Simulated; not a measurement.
Molecule: C4H5, charge -1, multiplicity 1. SMILES: [CH2-]C1=CC1
Structure (B3LYP-D3(BJ)/def2-TZVP minimum search):
```xyz
9

C      1.5674     0.1923    -0.2424
C      0.2554     0.0805     0.0900
C     -0.9120     0.4379     0.7225
C     -0.9717    -0.6559    -0.3329
H      2.0462    -0.5330    -0.8922
H      2.1970     0.9755     0.1731
H     -1.4221     1.3961     0.6929
H     -1.1654    -1.6904    -0.0245
H     -1.2909    -0.4766    -1.3724
```
Charge -1, spin multiplicity 1.

Parts of the frozen-core correlation energy in 6-31G (hartree). Frozen orbitals: 4; correlated occupied orbitals by spin: 11 and 11; virtual: 31 and 31.

```json
[
 {"term": "reference (HF)", "value": "-154.14529"},
 {"term": "MP2 opposite-spin", "value": "-0.27542"},
 {"term": "MP2 same-spin", "value": "-0.08497"},
 {"term": "CCSD correlation", "value": "___"},
 {"term": "(T)", "value": "___"},
 {"term": "T1 diagnostic", "value": "0.015"},
 {"term": "largest doubles amplitude", "value": "___"}
]
```

Problem. Complete the blanks.

Solution. 
- CCSD correlation, value: -0.39478
- (T), value: -0.01378
- largest doubles amplitude, value: 0.087
